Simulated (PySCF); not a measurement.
B(Cl)3(OH2) (BCl3H2O), SMILES ClB(Cl)Cl.O (of its parts, which are bonded in the computed structure), neutral, multiplicity 1.

Geometry optimised at ωB97X-D3(BJ)/def2-SVP. The structure was generated by enumeration; whether it is a known compound was not checked.

Two levels are set side by side: TDA-PBE/def2-SVPD (PySCF) and TDA-B3LYP/def2-SVPD (PySCF). Vertical, same geometry. The lowest singlet is HOMO→LUMO 100 % with PBE and HOMO→LUMO 99 % with the other functional; states are paired by order. Differences are taken from unrounded values.

```json
[
 {"quantity": "lowest singlet excitation (eV)", "TDA-PBE": "5.37"},
 {"quantity": "lowest triplet excitation (TDA) (eV)", "TDA-PBE": "5.33"},
 {"quantity": "first bright state (f over 0.05) (eV)", "TDA-PBE": "6.86"},
 {"quantity": "its oscillator strength", "TDA-PBE": "0.13"}
]
```

### Question
These are the TDA-PBE values. What does TDA-B3LYP give? (The exact figures need the calculation; the answer reports its results.)

### Answer

```tsv
quantity	TDA-B3LYP	TDA-PBE minus TDA-B3LYP
lowest singlet excitation (eV)	6.08	-0.71
lowest triplet excitation (TDA) (eV)	6.04	-0.71
first bright state (f over 0.05) (eV)	7.52	-0.65
its oscillator strength	0.17	-0.03
```

A lower first singlet is the usual sign of a functional without exact exchange. Differences between two approximate levels are no errors against the true value.

Rough cost on one machine, each run with all the roots and properties that it gave: TDA-B3LYP against TDA-PBE about 2 times.
